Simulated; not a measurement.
Reaction (ligand exchange at the Si–N bond): `BN([SiH2]C)[SiH](C)C` + `S[SiH2]Cl` → `C[SiH](C)S[SiH2]Cl` + `BN[SiH2]C`

Gas-phase electronic energies from the program, PBE0-D4/def2-TZVP geometries. CCSD(T)/CBS is the MP2 limit (def2-TZVPP, def2-QZVPP) plus CCSD(T) − MP2 in def2-TZVPP, frozen cores. This one scheme is used for every species. DFT in def2-TZVPP. Each species was taken in one conformer, which may not be the lowest.

`BN([SiH2]C)[SiH](C)C`:

```xyz
21

B     2.171   -0.409    0.678
N     0.909    0.002    0.215
Si    0.025    1.134    1.226
C    -0.702    0.288    2.717
Si    0.222   -0.612   -1.286
C     0.140    0.748   -2.561
C    -1.479   -1.308   -0.954
H     2.595    0.040    1.712
H     2.823   -1.201    0.057
H     0.931    2.236    1.639
H    -1.069    1.713    0.394
H     0.088   -0.156    3.327
H    -1.253    1.001    3.337
H    -1.390   -0.506    2.416
H     1.127   -1.693   -1.756
H    -0.501    1.567   -2.225
H     1.135    1.154   -2.759
H    -0.264    0.368   -3.503
H    -1.437   -2.109   -0.213
H    -1.907   -1.720   -1.872
H    -2.163   -0.537   -0.587
```

`S[SiH2]Cl`:

```xyz
6

S    -1.375   -1.006    0.063
Si    0.131    0.475   -0.116
Cl    1.750   -0.158   -1.210
H    -0.651   -1.787    0.883
H     0.650    0.874    1.210
H    -0.505    1.602   -0.830
```

`C[SiH](C)S[SiH2]Cl`:

Z-matrix (Å, degrees):
```
C
Si 1 1.862
H 1 1.092 2 110.7
H 1 1.094 2 110.2 3 120.1
H 1 1.092 2 110.8 3 -120.1
C 2 1.865 1 111.9 3 -59.9
S 2 2.168 1 109.8 3 65.2
H 2 1.487 1 110.2 3 177.3
H 6 1.094 2 108.9 1 -63.5
H 6 1.092 2 111.8 1 55.4
H 6 1.092 2 111.6 1 177.2
Si 7 2.106 2 102.1 1 -89.2
Cl 12 2.065 7 113.1 2 57.2
H 12 1.479 7 106.8 2 175.6
H 12 1.479 7 112.5 2 -62.2
```

`BN[SiH2]C`:

```xyz
12

B    -0.128   -0.205    2.190
N    -0.416   -0.652    0.898
Si    0.558   -0.412   -0.536
C    -0.205    0.839   -1.688
H    -0.898   -0.426    3.082
H     0.890    0.398    2.383
H    -1.284   -1.157    0.777
H     0.678   -1.717   -1.243
H     1.894    0.034   -0.075
H     0.408    0.959   -2.585
H    -1.204    0.526   -2.004
H    -0.292    1.813   -1.200
```

**Question.** Is it downhill or uphill in electronic energy at CCSD(T)/CBS, and by how much? (An estimate is asked.)

**Answer.** The program gave: Downhill: ΔE = -22.3 kJ/mol.

**Question.** What do these levels give: PBE-D4, r2SCAN-D4, PBE0-D4, ωB97X-V, B2PLYP, PBE, PBE0, MP2/def2-TZVPP, CCSD/def2-TZVPP, HF/def2-QZVPP, MP2/def2-QZVPP, HF/CBS(def2)? (An estimate is asked.)

**Answer.** The program gave: PBE-D4 -31.3, r2SCAN-D4 -26.9, PBE0-D4 -29.6, ωB97X-V -23.3, B2PLYP -23.3, PBE -32.2, PBE0 -30.3, MP2/def2-TZVPP -23.2, CCSD/def2-TZVPP -17.5, HF/def2-QZVPP -17.3, MP2/def2-QZVPP -24.8, HF/CBS(def2) -17.1 kJ/mol.

Largest T1 diagnostic among the species: 0.012.

Wall times of runs on species here (6 to 21 atoms): PBE0-D4/def2-TZVPP single point (4 runs), 1.9 to 12 s each on 2 to 4 threads, plus one NVIDIA H100 GPU for 2 of the runs; r2SCAN-D4/def2-TZVPP single point (4 runs), 3 to 10 s each on 2 to 4 threads, plus one NVIDIA H100 GPU for 2 of the runs; wB97X-V/def2-TZVPP single point (4 runs), 6 to 13 s each on 2 to 4 threads, plus one NVIDIA H100 GPU for 2 of the runs; CCSD(T)/def2-TZVPP single point (4 runs), 3.9 to 21 s each on 2 to 4 threads, plus one NVIDIA H100 GPU for 3 of the runs; CCSD(T)/def2-QZVPP single point, 17 s on one NVIDIA H100 GPU, with 2 threads; PBE0-D4/def2-TZVP vibrational analysis (2 runs), 44 s to 3.8 min each on 2 threads. The processor was AMD EPYC 7R13 (where recorded). Some hosts and some GPUs were shared with other jobs. The program was a development build.
